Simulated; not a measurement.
Consider the silylene formation by 1,1-elimination: `F[SiH](Cl)C(F)(F)F` → `F[Si]Cl` + `FC(F)F`.

Computed with an electronic-structure code on PBE0-D4/def2-TZVP structures; ΔE is electronic, products minus reactants. CCSD(T)/CBS adds triple-zeta CCSD(T) − MP2 to the extrapolated MP2 energy (def2 sets, frozen cores). This one scheme is used for every species. Functionals use def2-TZVPP. B3LYP here is the variant with VWN-RPA as its local correlation; programs differ in this.

`F[SiH](Cl)C(F)(F)F`:

Cartesian coordinates in Å:
```
F 0.549 0.749 1.855
Si -0.102 0.846 0.417
Cl -2.098 1.112 0.575
C 0.214 -0.844 -0.452
F 1.533 -1.086 -0.550
F -0.335 -1.875 0.199
F -0.283 -0.842 -1.700
H 0.523 1.939 -0.345
```

`F[Si]Cl`:

```xyz
3

F     0.232   -0.954    0.966
Si    0.066   -0.543   -0.575
Cl   -0.299    1.496   -0.390
```

`FC(F)F`:

Z-matrix (Å, degrees):
```
C
F 1 1.331
F 1 1.331 2 108.5
F 1 1.331 2 108.5 3 -117.7
H 1 1.093 2 110.4 3 121.1
```

| level | ΔE (kJ/mol) | difference from CCSD(T)/CBS |
| --- | --- | --- |
| r2SCAN-D4 | 121.0 | 16.3 |
| B97M-V | 101.7 | -3.0 |
| B3LYP-D4 | 96.3 | -8.4 |
| r2SCANh-D4 | 121.4 | 16.7 |
| ωB97X-V | 116.0 | 11.3 |
| RPA@PBE/def2-TZVPP | 86.7 | -18.0 |
| CCSD(T)/def2-SVP | 88.9 | -15.8 |
| HF/def2-TZVPP | 91.0 | -13.7 |
| HF/def2-QZVPP | 90.8 | -13.9 |
| SCS-MP2/def2-QZVPP | 106.5 | 1.8 |
| CCSD(T)/CBS | 104.7 | 0 |

Largest T1 diagnostic among the species: 0.014.

Leaving LDA and LC-ωPBE aside and taking each functional with its dispersion term where it has one, the values, not all of them listed here, spread over 36.4 kJ/mol, from BLYP-D4 to r2SCAN0-D4. LDA lies +32.0 kJ/mol from PBE without D4. In def2-TZVPP, CCSD(T) changes the Hartree–Fock value by +7.3 kJ/mol (the triples alone add +1.5 kJ/mol) and MP2 changes it by +18.2 kJ/mol.

CCSD(T)/CBS has its own doubt, a few kJ/mol and more with outer-core shells, so smaller differences from it don't rank the levels.

Wall times of runs on species here (3 to 8 atoms): CCSD(T)/def2-SVP single point (3 runs), 0.5 to 11 s each on 2 to 4 threads; r2SCAN0-D4/def2-TZVPP single point (3 runs), 1.3 to 7 s each on 2 to 4 threads; B97M-V/def2-TZVPP single point (3 runs), 2.1 to 9 s each on 2 to 4 threads; CCSD(T)/def2-QZVPP single point (2 runs), 2.8 to 44 s each on 2 to 4 threads, plus one NVIDIA H100 GPU for one of the runs. They ran on AMD EPYC 7R13 or Arm Neoverse V2 (where recorded). Some hosts and some GPUs were shared, so the times are rough. The program was a development build.
